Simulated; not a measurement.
Values are calculated unless marked as measured or tabulated.
Species: Cl4+. Configuration: [He] 2s2 2p4 3s2 3p1 4f2 (not the ground configuration).

Code: a radial shooting solver on a logarithmic mesh with Libxc functionals. Model: non-relativistic Kohn-Sham, LDA (Slater exchange, VWN5 correlation), spin-polarised, spherical densities, point nucleus; open shells are filled with parallel spins first.

Energy parts (hartree):
part                      energy
total                 -433.87616
kinetic                433.20647
electron-nucleus      -982.42398
Hartree                137.44831
exchange-correlation   -22.10696

Orbitals (lengths in bohr, moments of r in powers of bohr):
| orbital | occ. | eigenvalue (hartree) | <1/r> | <r^2> | <r> |
|---|---|---|---|---|---|
| 1s up | 1 | -106.9916 | 16.51 | 0.01126 | 0.09158 |
| 1s down | 1 | -106.7680 | 16.53 | 0.01123 | 0.09144 |
| 2s up | 1 | -14.37020 | 3.459 | 0.2138 | 0.4256 |
| 2s down | 1 | -14.02903 | 3.429 | 0.2168 | 0.4285 |
| 2p up | 3 | -12.46380 | 3.396 | 0.1760 | 0.3784 |
| 2p down | 1 | -12.06632 | 3.368 | 0.1800 | 0.3823 |
| 3s up | 1 | -3.66969 | 1.193 | 1.614 | 1.190 |
| 3s down | 1 | -3.53361 | 1.184 | 1.638 | 1.199 |
| 3p up | 1 | -3.13280 | 1.131 | 1.702 | 1.214 |
| 3p down | 0 | -2.99410 | 1.121 | 1.737 | 1.226 |
| 4f up | 2 | -0.81045 | 0.3952 | 9.586 | 2.912 |
| 4f down | 0 | -0.72985 | 0.3787 | 10.66 | 3.061 |

The highest occupied level is 4f up at -22.053 eV. The configuration is held as typed, so some empty levels lie below it. The density falls to 0.001 e/bohr^3 at r = 4.38 bohr. Summed over all electrons, <r^2> = 25.29 bohr^2, which gives a Langevin (diamagnetic) susceptibility term of -20 x 10^-6 cm^3/mol. The electron density at the nucleus is 3252 e/bohr^3. Spin moment in Bohr magnetons: 5. The spin density at the nucleus is -0.776 e/bohr^3 (1s -3.682, 2s 2.541, 3s 0.365), a Fermi contact field of -40.7 T. Virial ratio -V/T = 2.00155.

Timing: the calculation behind this needed 0.1 s of wall time on one thread (processor not recorded).
